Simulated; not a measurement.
Relaxation of trans-PdBr2(PMe3)2 (C₆H₁₈Br₂P₂Pd) with RKS PBE-D4/def2-SVP.

```sh
$ dft run in.yaml --threads 6 --pin off --events-out ev --progress --plain --max-ram 7833MiB
```

```yaml
crystal:
  periodic: [false, false, false]
  atoms:
    - {symbol: Pd, position_ang: [0.000790, 0.000030, 0.000010]}
    - {symbol: Br, position_ang: [2.408030, -0.150170, 0.059410]}
    - {symbol: P, position_ang: [0.053580, 2.274640, 0.000390]}
    - {symbol: C, position_ang: [-0.779910, 3.035450, 1.440990]}
    - {symbol: C, position_ang: [1.656440, 3.154240, -0.021970]}
    - {symbol: C, position_ang: [-0.818120, 3.040720, -1.415250]}
    - {symbol: H, position_ang: [-0.734500, 4.121320, 1.360810]}
    - {symbol: H, position_ang: [-0.279710, 2.718610, 2.357450]}
    - {symbol: H, position_ang: [-1.820070, 2.712050, 1.476080]}
    - {symbol: H, position_ang: [2.241040, 2.875220, 0.854290]}
    - {symbol: H, position_ang: [2.219530, 2.867050, -0.909680]}
    - {symbol: H, position_ang: [1.485390, 4.230320, -0.024860]}
    - {symbol: H, position_ang: [-0.344960, 2.722950, -2.345820]}
    - {symbol: H, position_ang: [-1.859930, 2.720850, -1.421870]}
    - {symbol: H, position_ang: [-0.766830, 4.126320, -1.335140]}
    - {symbol: Br, position_ang: [-2.407870, 0.147240, -0.004360]}
    - {symbol: P, position_ang: [-0.053280, -2.274540, -0.009800]}
    - {symbol: C, position_ang: [-1.654180, -3.153510, -0.098240]}
    - {symbol: C, position_ang: [0.877750, -3.044380, -1.385220]}
    - {symbol: C, position_ang: [0.717750, -3.032130, 1.467100]}
    - {symbol: H, position_ang: [-1.482140, -4.229440, -0.109890]}
    - {symbol: H, position_ang: [-2.187010, -2.854590, -1.000850]}
    - {symbol: H, position_ang: [-2.268000, -2.886050, 0.761170]}
    - {symbol: H, position_ang: [0.453630, -2.718550, -2.336280]}
    - {symbol: H, position_ang: [1.921710, -2.735360, -1.340500]}
    - {symbol: H, position_ang: [0.810910, -4.129520, -1.311690]}
    - {symbol: H, position_ang: [1.753520, -2.702800, 1.549560]}
    - {symbol: H, position_ang: [0.174100, -2.717910, 2.359550]}
    - {symbol: H, position_ang: [0.682330, -4.118040, 1.384590]}
basis:
  gaussian: {orbitals: def2-SVP}
hamiltonian: {xc: pbe, dispersion: d4}
scf: {lower_state_search: "off"}
output: {orbitals: {seedname: orbitals}}
relax: {f_tol: 0.03, max_steps: 70}
```

Run time 41 s (6 threads of Intel Xeon on a shared host), peak host memory 0.8 GiB.

Positions (Å) and forces (eV/Å) at steps 1, 2, 4 of 4:

```xyz
29
step=1 energy=-168606.6964 eV
Pd    0.001    0.000    0.000   -0.007   -0.002   -0.013
Br    2.408   -0.150    0.059    0.673   -0.065    0.011
P     0.054    2.275    0.000   -0.153    0.583    0.004
C    -0.780    3.035    1.441    0.178   -0.187   -0.200
C     1.656    3.154   -0.022   -0.242   -0.276    0.008
C    -0.818    3.041   -1.415    0.184   -0.196    0.192
H    -0.735    4.121    1.361    0.025    0.655   -0.020
H    -0.280    2.719    2.357    0.242   -0.170    0.468
H    -1.820    2.712    1.476   -0.520   -0.253   -0.008
H     2.241    2.875    0.854    0.325   -0.181    0.431
H     2.220    2.867   -0.910    0.317   -0.180   -0.439
H     1.485    4.230   -0.025   -0.121    0.640   -0.003
H    -0.345    2.723   -2.346    0.225   -0.166   -0.472
H    -1.860    2.721   -1.422   -0.517   -0.253    0.020
H    -0.767    4.126   -1.335    0.033    0.654    0.023
Br   -2.408    0.147   -0.004   -0.668    0.071   -0.010
P    -0.053   -2.275   -0.010    0.159   -0.584    0.020
C    -1.654   -3.154   -0.098    0.245    0.274    0.003
C     0.878   -3.044   -1.385   -0.198    0.199    0.186
C     0.718   -3.032    1.467   -0.168    0.194   -0.211
H    -1.482   -4.229   -0.110    0.119   -0.638   -0.003
H    -2.187   -2.855   -1.001   -0.299    0.182   -0.443
H    -2.268   -2.886    0.761   -0.345    0.178    0.427
H     0.454   -2.719   -2.336   -0.203    0.170   -0.485
H     1.922   -2.735   -1.341    0.521    0.250    0.044
H     0.811   -4.130   -1.312   -0.039   -0.656    0.020
H     1.754   -2.703    1.550    0.515    0.253    0.014
H     0.174   -2.718    2.360   -0.262    0.166    0.454
H     0.682   -4.118    1.385   -0.022   -0.661   -0.019
29
step=2 energy=-168606.8809 eV
Pd    0.000    0.000   -0.003    0.002    0.003    0.012
Br    2.483   -0.181    0.054   -0.158    0.020    0.000
P     0.038    2.321    0.001    0.033   -0.133   -0.009
C    -0.795    3.050    1.466    0.033    0.025   -0.109
C     1.675    3.149   -0.019   -0.124    0.012    0.006
C    -0.831    3.056   -1.441    0.040    0.029    0.108
H    -0.784    4.152    1.404   -0.011    0.163    0.022
H    -0.273    2.727    2.382    0.082   -0.053    0.100
H    -1.834    2.681    1.503   -0.115   -0.078   -0.019
H     2.258    2.842    0.864    0.064   -0.064    0.107
H     2.237    2.838   -0.915    0.064   -0.063   -0.111
H     1.537    4.245   -0.020    0.008    0.178   -0.001
H    -0.332    2.734   -2.371    0.079   -0.050   -0.099
H    -1.871    2.689   -1.454   -0.111   -0.079    0.021
H    -0.815    4.158   -1.375   -0.009    0.165   -0.022
Br   -2.483    0.186   -0.016    0.157   -0.031    0.000
P    -0.037   -2.321   -0.007   -0.035    0.135   -0.009
C    -1.673   -3.149   -0.096    0.124   -0.012    0.011
C     0.891   -3.058   -1.410   -0.042   -0.027    0.107
C     0.733   -3.049    1.492   -0.029   -0.018   -0.114
H    -1.534   -4.244   -0.100   -0.010   -0.176   -0.001
H    -2.200   -2.831   -1.010   -0.059    0.062   -0.114
H    -2.289   -2.848    0.767   -0.068    0.064    0.104
H     0.437   -2.732   -2.361   -0.074    0.050   -0.100
H     1.933   -2.698   -1.376    0.105    0.077    0.025
H     0.865   -4.161   -1.347    0.011   -0.161   -0.023
H     1.768   -2.678    1.575    0.120    0.078   -0.013
H     0.169   -2.727    2.384   -0.085    0.052    0.097
H     0.727   -4.151    1.430    0.011   -0.168    0.022
29
step=4 energy=-168606.8952 eV
Pd    0.001    0.000   -0.006    0.000    0.005    0.014
Br    2.464   -0.177    0.054    0.013    0.004    0.001
P     0.049    2.326    0.000    0.004   -0.008   -0.009
C    -0.797    3.048    1.463   -0.005    0.013    0.011
C     1.686    3.159   -0.013    0.001    0.015    0.002
C    -0.823    3.059   -1.442   -0.001    0.023   -0.010
H    -0.817    4.156    1.407    0.000   -0.019    0.001
H    -0.262    2.733    2.380   -0.005    0.004   -0.009
H    -1.828    2.644    1.498    0.015    0.004   -0.003
H     2.268    2.838    0.873   -0.007    0.002   -0.009
H     2.250    2.842   -0.911   -0.007    0.002    0.009
H     1.558    4.261   -0.010    0.005   -0.015    0.000
H    -0.305    2.749   -2.371   -0.004    0.004    0.011
H    -1.854    2.656   -1.462    0.017    0.004    0.003
H    -0.839    4.166   -1.377   -0.001   -0.018   -0.004
Br   -2.463    0.186   -0.025   -0.017   -0.025   -0.002
P    -0.048   -2.326   -0.008   -0.006    0.012   -0.009
C    -1.684   -3.159   -0.090   -0.004   -0.008    0.003
C     0.882   -3.060   -1.413    0.005   -0.020   -0.007
C     0.735   -3.048    1.489    0.008   -0.012    0.007
H    -1.555   -4.261   -0.084   -0.006    0.017    0.000
H    -2.210   -2.841   -1.010    0.006   -0.003    0.008
H    -2.301   -2.840    0.771    0.006   -0.002   -0.008
H     0.404   -2.750   -2.363    0.003   -0.004    0.013
H     1.914   -2.659   -1.389   -0.017   -0.005    0.001
H     0.893   -4.168   -1.347    0.002    0.019   -0.004
H     1.764   -2.644    1.567   -0.013   -0.004   -0.002
H     0.162   -2.732    2.383    0.006   -0.003   -0.010
H     0.757   -4.156    1.435    0.001    0.019    0.001
```

In the def2 sets Pd takes a core potential; there is no spin–orbit coupling.
